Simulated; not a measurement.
Values are calculated unless marked as measured or tabulated.
Fr3+, 84 electrons, occupied as [Hg] 6p4. Code: a radial shooting solver on a logarithmic mesh with Libxc functionals. Model: Dirac Kohn-Sham, RPBE, spin-unpolarised, spherical densities, finite nucleus; open shells are shared between the two j in proportion to 2j + 1; Fermi nuclear charge, rms radius 5.6951 fm.

Spin-orbit splittings of the eigenvalues, e(l+1/2) - e(l-1/2), with zeta = 2 splitting/(2l+1) and mean radii in bohr:

2p: occ. 6; splitting (eV) 2909; zeta (eV) 1939; <r> j=l-1/2 0.05011; <r> j=l+1/2 0.05967
3p: occ. 6; splitting (eV) 660.0; zeta (eV) 440.0; <r> j=l-1/2 0.1506; <r> j=l+1/2 0.1679
3d: occ. 10; splitting (eV) 137.6; zeta (eV) 55.02; <r> j=l-1/2 0.1453; <r> j=l+1/2 0.1505
4p: occ. 6; splitting (eV) 166.9; zeta (eV) 111.3; <r> j=l-1/2 0.3495; <r> j=l+1/2 0.3849
4d: occ. 10; splitting (eV) 31.07; zeta (eV) 12.43; <r> j=l-1/2 0.3850; <r> j=l+1/2 0.3959
4f: occ. 14; splitting (eV) 7.621; zeta (eV) 2.177; <r> j=l-1/2 0.3944; <r> j=l+1/2 0.4001
5p: occ. 6; splitting (eV) 35.76; zeta (eV) 23.84; <r> j=l-1/2 0.7891; <r> j=l+1/2 0.8711
5d: occ. 10; splitting (eV) 4.999; zeta (eV) 2.000; <r> j=l-1/2 1.012; <r> j=l+1/2 1.044
5f: occ. 0; splitting (eV) 0.2722; zeta (eV) 0.07777; <r> j=l-1/2 2.133; <r> j=l+1/2 2.179
6p: occ. 4; splitting (eV) 5.503; zeta (eV) 3.669; <r> j=l-1/2 1.926; <r> j=l+1/2 2.136
6d: occ. 0; splitting (eV) 0.5217; zeta (eV) 0.2087; <r> j=l-1/2 2.938; <r> j=l+1/2 3.016

The run behind this took 0.22 s of wall time on one thread (processor not recorded).
